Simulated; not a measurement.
Values are calculated unless marked as measured or tabulated.
The fermium ion Fm20+, configuration [Hg].

Level of theory: scalar-relativistic Kohn-Sham, SCAN, spin-polarised, spherical densities, finite nucleus; meta-GGA in the generalised Kohn-Sham scheme; Fermi nuclear charge, rms radius 5.89 fm (estimated from 0.836 A^(1/3) + 0.57 fm) (a radial shooting solver on a logarithmic mesh with Libxc functionals).

Energy parts (hartree):
total: -34569.9733
kinetic: 42273.7575
electron-nucleus: -87637.0037
Hartree: 11326.4470
exchange-correlation: -533.1740

Orbitals (lengths in bohr, moments of r in powers of bohr):
orbital  occ.  eigenvalue (hartree)      <r>
1s          2             -5261.088  0.01200
2s          2             -1031.697  0.05030
2p          6             -832.4262  0.04811
3s          2             -280.4475   0.1300
3p          6             -225.9941   0.1363
3d         10             -184.5836   0.1247
4s          2             -87.23190   0.2788
4p          6             -69.41100   0.3036
4d         10             -53.53339   0.3135
4f         14             -37.58877   0.3024
5s          2             -32.24220   0.5578
5p          6             -26.32496   0.6217
5d         10             -20.53157   0.6891
6s          2             -15.60816    1.021

The highest occupied level is 6s at -424.72 eV. The electron density at the nucleus is 1.368e+07 e/bohr^3 (large components only). The density falls to 0.001 e/bohr^3 at r = 1.95 bohr. For comparison, the ionisation energy in NIST's Atomic Spectra Database is 430 eV (theoretical). In exact Kohn-Sham theory the highest level is minus the ionisation energy, but local and semilocal functionals leave it too shallow, through self-interaction and a potential that decays too fast; potentials with the right tail come closer.

Beside tabulated values, note that scalar-relativistic runs lack spin-orbit coupling.

Time and hardware: the run behind this took 0.27 s (wall time) on one thread (processor not recorded).
